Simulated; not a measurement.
Input (B3LYP-D3(BJ)/def2-TZVP):

Input:
```yaml
crystal:
  periodic: [false, false, false]
  atoms:
    - {symbol: Be, position_ang: [-0.01924945, -0.00959338, -1.43692385]}
    - {symbol: O, position_ang: [-0.01747140, 0.00696224, -0.01170030]}
    - {symbol: Be, position_ang: [-0.01587419, 0.02360819, 1.41350936]}
basis:
  gaussian:
    orbitals: def2-TZVP
hamiltonian:
  xc: b3lyp
  dispersion: d3bj
magnetization: {spin_polarized: true, initial_magnetization: 2}
relax: {f_tol: 0.002, max_steps: 150}
```

Output:

```
Functional definition: B3LYP
integrals: 0.01 GiB planned
433 factors; their error is unknown
mean field: 0.16 GiB planned
mean field evaluation 1: about -2842.7322 eV, gradient 4.9e1 eV
mean field evaluation 2: about -2792.5567 eV, gradient 1.1e2 eV
mean field evaluation 4: about -2851.1441 eV, gradient 3.3e-1 eV
mean field evaluation 8: about -2851.1470 eV, gradient 5.4e-3 eV
mean field -2851.14699531 eV, -104.7777195008 hartree, gradient 8.8e-6 eV, S^2 2.001437; 0 other end points of the search recorded, 0 dependent functions left out
the calculation of the forces begins
reference -2851.14719858 eV, -104.7777269707 hartree; 9, 7 occupied and 60, 62 virtual orbitals, 433 factors
relax step   1: F+E_penalty+E_count = -2851.26130894 eV  Δ(F+E_penalty+E_count) = +0.000e0 eV  max|allowed force component| = 6.019e-1 eV/Å  Δτ_max = 0.0000 Å  (30 SCF iters, accepted)
these checks for a lower state are left out or cut short: starts, cluster_reference, orbital_swaps, neighbouring_geometries, increment
integrals: 0.01 GiB planned
433 factors; their error is unknown
mean field: 0.16 GiB planned
mean field evaluation 16: about -2851.1532 eV, gradient 4.6e-1 eV
mean field -2851.15591973 eV, -104.7780474673 hartree, gradient 1.7e-5 eV, S^2 2.001410; 0 other end points of the search recorded, 0 dependent functions left out
the calculation of the forces begins
reference -2851.15612242 eV, -104.7780549159 hartree; 9, 7 occupied and 60, 62 virtual orbitals, 433 factors
relax step   2: F+E_penalty+E_count = -2851.27025643 eV  Δ(F+E_penalty+E_count) = -8.947e-3 eV  max|allowed force component| = 2.559e-1 eV/Å  Δτ_max = 0.0104 Å  (31 SCF iters, accepted)
these checks for a lower state are left out or cut short: starts, cluster_reference, orbital_swaps, neighbouring_geometries, increment
integrals: 0.01 GiB planned
433 factors; their error is unknown
mean field: 0.16 GiB planned
mean field -2851.15783605 eV, -104.7781178905 hartree, gradient 1.6e-5 eV, S^2 2.001391; 0 other end points of the search recorded, 0 dependent functions left out
the calculation of the forces begins
reference -2851.15803831 eV, -104.7781253235 hartree; 9, 7 occupied and 60, 62 virtual orbitals, 433 factors
relax step   3: F+E_penalty+E_count = -2851.27213563 eV  Δ(F+E_penalty+E_count) = -1.879e-3 eV  max|allowed force component| = 9.324e-3 eV/Å  Δτ_max = 0.0076 Å  (30 SCF iters, accepted)
these checks for a lower state are left out or cut short: starts, cluster_reference, orbital_swaps, neighbouring_geometries, increment
integrals: 0.01 GiB planned
433 factors; their error is unknown
mean field: 0.16 GiB planned
mean field evaluation 32: about -2851.1560 eV, gradient 6.5e-2 eV
mean field -2851.15783109 eV, -104.7781177082 hartree, gradient 2.9e-5 eV, S^2 2.001393; 0 other end points of the search recorded, 0 dependent functions left out
the calculation of the forces begins
reference -2851.15803338 eV, -104.7781251423 hartree; 9, 7 occupied and 60, 62 virtual orbitals, 433 factors
relax step   4: F+E_penalty+E_count = -2851.27213505 eV  Δ(F+E_penalty+E_count) = +5.813e-7 eV  max|allowed force component| = 1.038e-2 eV/Å  Δτ_max = 0.0006 Å  (22 SCF iters, rejected (line search))
these checks for a lower state are left out or cut short: starts, cluster_reference, orbital_swaps, neighbouring_geometries, increment
integrals: 0.01 GiB planned
433 factors; their error is unknown
mean field: 0.16 GiB planned
mean field -2851.15783637 eV, -104.7781179025 hartree, gradient 2.5e-5 eV, S^2 2.001392; 0 other end points of the search recorded, 0 dependent functions left out
the calculation of the forces begins
reference -2851.15803865 eV, -104.7781253360 hartree; 9, 7 occupied and 60, 62 virtual orbitals, 433 factors
relax step   5: F+E_penalty+E_count = -2851.27213806 eV  Δ(F+E_penalty+E_count) = -2.429e-6 eV  max|allowed force component| = 3.366e-5 eV/Å  Δτ_max = 0.0003 Å  (21 SCF iters, accepted)
integrals: 0.01 GiB planned
433 factors; their error is unknown
mean field: 0.16 GiB planned
mean field -2851.15783637 eV, -104.7781179025 hartree, gradient 2.5e-5 eV, S^2 2.001392; 1 other end points of the search recorded, 0 dependent functions left out
the calculation of the forces begins
reference -2851.15803865 eV, -104.7781253360 hartree; 9, 7 occupied and 60, 62 virtual orbitals, 433 factors
Total energy: -2851.27234034 eV, -104.7823258456 hartree
Atom 0 at    -0.019212    -0.009395    -1.419225 Å, force     0.000017    -0.000009    -0.000018 eV/Å
Atom 1 at    -0.017504     0.006978    -0.011705 Å, force    -0.000034     0.000017     0.000000 eV/Å
Atom 2 at    -0.015879     0.023394     1.395815 Å, force     0.000017    -0.000008     0.000018 eV/Å
Dipole moment:    -0.000004     0.000002    -0.000000 e Å
```

This is an excited triplet: at this geometry the singlet lies 0.19 eV lower at CCSD(T)/CBS(def2-TZVPPD,def2-QZVPPD).
